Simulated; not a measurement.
Method: PBE-D3(BJ)/def2-SVP. No frequencies were computed at this level.

Input:
```yaml
crystal:
  periodic: [false, false, false]
  atoms:
    - { symbol: Ge, position_ang: [-1.375153, -1.375124, -1.375459] }
    - { symbol: Ge, position_ang: [-1.375106, 1.375141, 1.375492] }
    - { symbol: Ge, position_ang: [1.375131, -1.375138, 1.375474] }
    - { symbol: Ge, position_ang: [1.375133, 1.375115, -1.375491] }
    - { symbol: Ge, position_ang: [-2.924322, 0.000033, 0.000019] }
    - { symbol: Ge, position_ang: [-0.000015, -2.924322, 0.000003] }
    - { symbol: Ge, position_ang: [-0.000019, -0.000012, -2.925198] }
    - { symbol: Ge, position_ang: [0.000015, -0.000008, 2.925203] }
    - { symbol: Ge, position_ang: [0.000022, 2.92432, -0.000003] }
    - { symbol: Ge, position_ang: [2.924323, -0.000017, -0.000009] }
    - { symbol: Ge, position_ang: [-4.240512, -1.458954, 1.458731] }
    - { symbol: Ge, position_ang: [-4.240501, 1.459009, -1.458703] }
    - { symbol: Ge, position_ang: [-1.459004, -4.240498, 1.458725] }
    - { symbol: Ge, position_ang: [-1.459565, -1.459556, 4.240313] }
    - { symbol: Ge, position_ang: [-1.459572, 1.459566, -4.240308] }
    - { symbol: Ge, position_ang: [-1.458961, 4.240514, -1.458714] }
    - { symbol: Ge, position_ang: [1.45895, -4.240515, -1.458713] }
    - { symbol: Ge, position_ang: [1.459541, -1.45958, -4.240313] }
    - { symbol: Ge, position_ang: [1.459582, 1.459555, 4.240305] }
    - { symbol: Ge, position_ang: [1.459015, 4.2405, 1.458699] }
    - { symbol: Ge, position_ang: [4.240495, -1.459005, -1.458727] }
    - { symbol: Ge, position_ang: [4.240518, 1.458964, 1.458693] }
    - { symbol: Ge, position_ang: [-2.868031, -2.868006, 2.867066] }
    - { symbol: Ge, position_ang: [-2.868017, 2.868038, -2.867049] }
    - { symbol: Ge, position_ang: [2.867999, -2.868047, -2.867061] }
    - { symbol: Ge, position_ang: [2.868046, 2.868006, 2.867058] }
    - { symbol: H, position_ang: [-2.267275, -2.26723, -2.267245] }
    - { symbol: H, position_ang: [-2.267212, 2.267269, 2.267272] }
    - { symbol: H, position_ang: [2.267246, -2.267256, 2.267254] }
    - { symbol: H, position_ang: [2.267243, 2.267222, -2.267288] }
    - { symbol: H, position_ang: [-5.20497, -2.291483, 0.624231] }
    - { symbol: H, position_ang: [-5.204297, -0.624148, 2.291758] }
    - { symbol: H, position_ang: [-5.204298, 0.624203, -2.291718] }
    - { symbol: H, position_ang: [-5.204952, 2.291553, -0.624208] }
    - { symbol: H, position_ang: [-2.291544, -5.204951, 0.624231] }
    - { symbol: H, position_ang: [-0.624201, -5.20429, 2.291747] }
    - { symbol: H, position_ang: [-2.292319, -0.625301, 5.204925] }
    - { symbol: H, position_ang: [-0.625321, -2.292324, 5.204922] }
    - { symbol: H, position_ang: [-2.29235, 0.625327, -5.204912] }
    - { symbol: H, position_ang: [-0.625321, 2.292325, -5.20492] }
    - { symbol: H, position_ang: [-2.291494, 5.204966, -0.624212] }
    - { symbol: H, position_ang: [-0.624159, 5.204304, -2.29174] }
    - { symbol: H, position_ang: [0.624146, -5.204307, -2.291736] }
    - { symbol: H, position_ang: [2.291493, -5.20497, -0.624222] }
    - { symbol: H, position_ang: [0.625289, -2.292345, -5.204919] }
    - { symbol: H, position_ang: [2.292304, -0.625333, -5.204924] }
    - { symbol: H, position_ang: [0.625348, 2.292334, 5.204914] }
    - { symbol: H, position_ang: [2.292355, 0.625316, 5.204915] }
    - { symbol: H, position_ang: [0.624222, 5.204297, 2.291726] }
    - { symbol: H, position_ang: [2.291566, 5.204947, 0.624207] }
    - { symbol: H, position_ang: [5.20494, -2.291556, -0.624234] }
    - { symbol: H, position_ang: [5.204293, -0.624215, -2.291756] }
    - { symbol: H, position_ang: [5.204308, 0.624159, 2.291715] }
    - { symbol: H, position_ang: [5.20497, 2.291504, 0.624197] }
    - { symbol: H, position_ang: [-3.756009, -3.755971, 3.7553] }
    - { symbol: H, position_ang: [-3.755984, 3.756015, -3.755282] }
    - { symbol: H, position_ang: [3.755962, -3.756019, -3.755302] }
    - { symbol: H, position_ang: [3.756032, 3.755981, 3.755273] }
basis:
  gaussian: { orbitals: def2-svp }
hamiltonian:
  xc: pbe
  dispersion: d3bj
relax:
  max_steps: 150
  f_tol: 0.02
scf:
  lower_state_search: "off"
```

Output:

```
Functional definition: PBE
these checks for a lower state are left out or cut short: stability, starts, cluster_reference, orbital_swaps, neighbouring_geometries, increment
10982 factors; their error is unknown
0.73 GiB of the device are held for the grids
37.00 GiB of device memory are held for the factors and their scratch space
mean field evaluation 1: about -1469594.5216 eV, gradient 9.7e1 eV
mean field evaluation 2: about -1469589.9528 eV, gradient 1.1e2 eV
mean field evaluation 4: about -1469605.2485 eV, gradient 1.0e1 eV
mean field evaluation 8: about -1469605.4315 eV, gradient 5.1e-1 eV
mean field evaluation 16: about -1469604.6036 eV, gradient 2.2e-3 eV
mean field -1469604.60362791 eV, -54006.9730495477 hartree, gradient 3.8e-6 eV, S^2 0.000000; 0 other end points of the search recorded, 0 dependent functions left out
reference -1469604.60373370 eV, -54006.9730534356 hartree; 432, 432 occupied and 560, 560 virtual orbitals, 10982 factors
relax step   1: F+E_penalty+E_count = -1469608.62326503 eV  Δ(F+E_penalty+E_count) = +0.000e0 eV  max|allowed force component| = 7.200e-1 eV/Å  Δτ_max = 0.0000 Å  (21 SCF iters, accepted)
these checks for a lower state are left out or cut short: stability, starts, cluster_reference, orbital_swaps, neighbouring_geometries, increment
10982 factors; their error is unknown
0.72 GiB of the device are held for the grids
37.10 GiB of device memory are held for the factors and their scratch space
mean field evaluation 32: about -1469604.9422 eV, gradient 2.7e-6 eV
mean field -1469604.94220811 eV, -54006.9854921408 hartree, gradient 6.0e-6 eV, S^2 0.000000; 0 other end points of the search recorded, 0 dependent functions left out
reference -1469604.94231168 eV, -54006.9854959466 hartree; 432, 432 occupied and 560, 560 virtual orbitals, 10982 factors
relax step   2: F+E_penalty+E_count = -1469609.00908697 eV  Δ(F+E_penalty+E_count) = -3.858e-1 eV  max|allowed force component| = 5.118e-1 eV/Å  Δτ_max = 0.1947 Å  (24 SCF iters, accepted)
these checks for a lower state are left out or cut short: stability, starts, cluster_reference, orbital_swaps, neighbouring_geometries, increment
10982 factors; their error is unknown
0.74 GiB of the device are held for the grids
37.07 GiB of device memory are held for the factors and their scratch space
mean field -1469605.35526958 eV, -54007.0006718698 hartree, gradient 2.3e-6 eV, S^2 0.000000; 0 other end points of the search recorded, 0 dependent functions left out
reference -1469605.35537364 eV, -54007.0006756938 hartree; 432, 432 occupied and 560, 560 virtual orbitals, 10982 factors
relax step   3: F+E_penalty+E_count = -1469609.40303734 eV  Δ(F+E_penalty+E_count) = -3.940e-1 eV  max|allowed force component| = 6.450e-2 eV/Å  Δτ_max = 0.1286 Å  (20 SCF iters, accepted)
these checks for a lower state are left out or cut short: stability, starts, cluster_reference, orbital_swaps, neighbouring_geometries, increment
10982 factors; their error is unknown
0.72 GiB of the device are held for the grids
37.07 GiB of device memory are held for the factors and their scratch space
mean field -1469605.35483504 eV, -54007.0006559006 hartree, gradient 4.7e-6 eV, S^2 0.000000; 0 other end points of the search recorded, 0 dependent functions left out
reference -1469605.35493896 eV, -54007.0006597196 hartree; 432, 432 occupied and 560, 560 virtual orbitals, 10982 factors
relax step   4: F+E_penalty+E_count = -1469609.40651986 eV  Δ(F+E_penalty+E_count) = -3.483e-3 eV  max|allowed force component| = 1.237e-2 eV/Å  Δτ_max = 0.0130 Å  (21 SCF iters, accepted)
Total energy: -1469609.40662378 eV, -54007.1495563905 hartree
Atom 0 at    -1.404663    -1.404639    -1.404749 Å, force     0.001491     0.001491     0.001496 eV/Å
Atom 1 at    -1.404629     1.404658     1.404764 Å, force     0.001487    -0.001489    -0.001501 eV/Å
Atom 2 at     1.404645    -1.404653     1.404753 Å, force    -0.001489     0.001489    -0.001498 eV/Å
Atom 3 at     1.404649     1.404635    -1.404768 Å, force    -0.001489    -0.001488     0.001499 eV/Å
Atom 4 at    -2.851536     0.000021     0.000014 Å, force     0.006427    -0.000004    -0.000003 eV/Å
Atom 5 at    -0.000017    -2.851536     0.000003 Å, force     0.000000     0.006427     0.000001 eV/Å
Atom 6 at    -0.000013    -0.000006    -2.851794 Å, force     0.000002     0.000003     0.006710 eV/Å
Atom 7 at     0.000012     0.000001     2.851795 Å, force    -0.000001     0.000002    -0.006710 eV/Å
Atom 8 at     0.000020     2.851537    -0.000005 Å, force    -0.000003    -0.006427     0.000002 eV/Å
Atom 9 at     2.851538    -0.000015    -0.000012 Å, force    -0.006427    -0.000003     0.000001 eV/Å
Atom 10 at    -4.249816    -1.426915     1.426993 Å, force    -0.002886     0.012307    -0.012241 eV/Å
Atom 11 at    -4.249808     1.426967    -1.426964 Å, force    -0.002887    -0.012306     0.012241 eV/Å
Atom 12 at    -1.426962    -4.249803     1.426988 Å, force     0.012306    -0.002886    -0.012242 eV/Å
Atom 13 at    -1.427114    -1.427106     4.249813 Å, force     0.012372     0.012372     0.002863 eV/Å
Atom 14 at    -1.427125     1.427122    -4.249804 Å, force     0.012371    -0.012371    -0.002862 eV/Å
Atom 15 at    -1.426924     4.249819    -1.426975 Å, force     0.012308     0.002886     0.012240 eV/Å
Atom 16 at     1.426913    -4.249821    -1.426978 Å, force    -0.012307    -0.002888     0.012241 eV/Å
Atom 17 at     1.427094    -1.427132    -4.249811 Å, force    -0.012371     0.012372    -0.002862 eV/Å
Atom 18 at     1.427141     1.427113     4.249803 Å, force    -0.012371    -0.012371     0.002863 eV/Å
Atom 19 at     1.426976     4.249805     1.426967 Å, force    -0.012306     0.002886    -0.012242 eV/Å
Atom 20 at     4.249800    -1.426971    -1.426990 Å, force     0.002886     0.012308     0.012241 eV/Å
Atom 21 at     4.249825     1.426922     1.426960 Å, force     0.002886    -0.012307    -0.012243 eV/Å
Atom 22 at    -2.845858    -2.845831     2.845675 Å, force    -0.009291    -0.009292     0.009538 eV/Å
Atom 23 at    -2.845842     2.845864    -2.845657 Å, force    -0.009293     0.009293    -0.009535 eV/Å
Atom 24 at     2.845823    -2.845869    -2.845671 Å, force     0.009293    -0.009294    -0.009537 eV/Å
Atom 25 at     2.845875     2.845835     2.845653 Å, force     0.009296     0.009294     0.009535 eV/Å
Atom 26 at    -2.307582    -2.307542    -2.307521 Å, force     0.001812     0.001811     0.001802 eV/Å
Atom 27 at    -2.307526     2.307575     2.307544 Å, force     0.001812    -0.001813    -0.001800 eV/Å
Atom 28 at     2.307552    -2.307566     2.307527 Å, force    -0.001812     0.001812    -0.001800 eV/Å
Atom 29 at     2.307558     2.307536    -2.307553 Å, force    -0.001812    -0.001812     0.001802 eV/Å
Atom 30 at    -5.168409    -2.308272     0.528716 Å, force     0.001550    -0.002716     0.002266 eV/Å
Atom 31 at    -5.167962    -0.528448     2.308627 Å, force     0.001479    -0.002316     0.002703 eV/Å
Atom 32 at    -5.167964     0.528503    -2.308590 Å, force     0.001478     0.002316    -0.002703 eV/Å
Atom 33 at    -5.168390     2.308336    -0.528688 Å, force     0.001551     0.002716    -0.002265 eV/Å
Atom 34 at    -2.308330    -5.168388     0.528715 Å, force    -0.002716     0.001550     0.002266 eV/Å
Atom 35 at    -0.528498    -5.167956     2.308619 Å, force    -0.002316     0.001479     0.002703 eV/Å
Atom 36 at    -2.308702    -0.528835     5.168194 Å, force    -0.002674    -0.002241    -0.001529 eV/Å
Atom 37 at    -0.528855    -2.308708     5.168194 Å, force    -0.002240    -0.002674    -0.001529 eV/Å
Atom 38 at    -2.308731     0.528865    -5.168182 Å, force    -0.002674     0.002241     0.001529 eV/Å
Atom 39 at    -0.528858     2.308711    -5.168189 Å, force    -0.002240     0.002674     0.001529 eV/Å
Atom 40 at    -2.308280     5.168408    -0.528692 Å, force    -0.002716    -0.001550    -0.002266 eV/Å
Atom 41 at    -0.528459     5.167968    -2.308608 Å, force    -0.002315    -0.001479    -0.002703 eV/Å
Atom 42 at     0.528441    -5.167970    -2.308604 Å, force     0.002315     0.001479    -0.002703 eV/Å
Atom 43 at     2.308274    -5.168411    -0.528701 Å, force     0.002716     0.001550    -0.002265 eV/Å
Atom 44 at     0.528824    -2.308725    -5.168189 Å, force     0.002241    -0.002674     0.001530 eV/Å
Atom 45 at     2.308691    -0.528873    -5.168196 Å, force     0.002674    -0.002241     0.001529 eV/Å
Atom 46 at     0.528884     2.308717     5.168184 Å, force     0.002241     0.002674    -0.001529 eV/Å
Atom 47 at     2.308736     0.528849     5.168185 Å, force     0.002674     0.002240    -0.001529 eV/Å
Atom 48 at     0.528519     5.167966     2.308596 Å, force     0.002315    -0.001479     0.002703 eV/Å
Atom 49 at     2.308345     5.168383     0.528686 Å, force     0.002715    -0.001551     0.002266 eV/Å
Atom 50 at     5.168381    -2.308340    -0.528713 Å, force    -0.001550    -0.002716    -0.002266 eV/Å
Atom 51 at     5.167956    -0.528515    -2.308624 Å, force    -0.001479    -0.002315    -0.002703 eV/Å
Atom 52 at     5.167978     0.528454     2.308585 Å, force    -0.001479     0.002315     0.002703 eV/Å
Atom 53 at     5.168410     2.308282     0.528678 Å, force    -0.001550     0.002715     0.002266 eV/Å
Atom 54 at    -3.748252    -3.748215     3.748127 Å, force     0.001940     0.001939    -0.002010 eV/Å
Atom 55 at    -3.748231     3.748260    -3.748102 Å, force     0.001940    -0.001940     0.002010 eV/Å
Atom 56 at     3.748205    -3.748267    -3.748121 Å, force    -0.001940     0.001940     0.002010 eV/Å
Atom 57 at     3.748275     3.748222     3.748096 Å, force    -0.001940    -0.001940    -0.002009 eV/Å
Dipole moment:    -0.000000    -0.000000     0.000001 e Å
Checks for a lower state left out: stability, starts, cluster_reference, orbital_swaps, neighbouring_geometries, increment
```
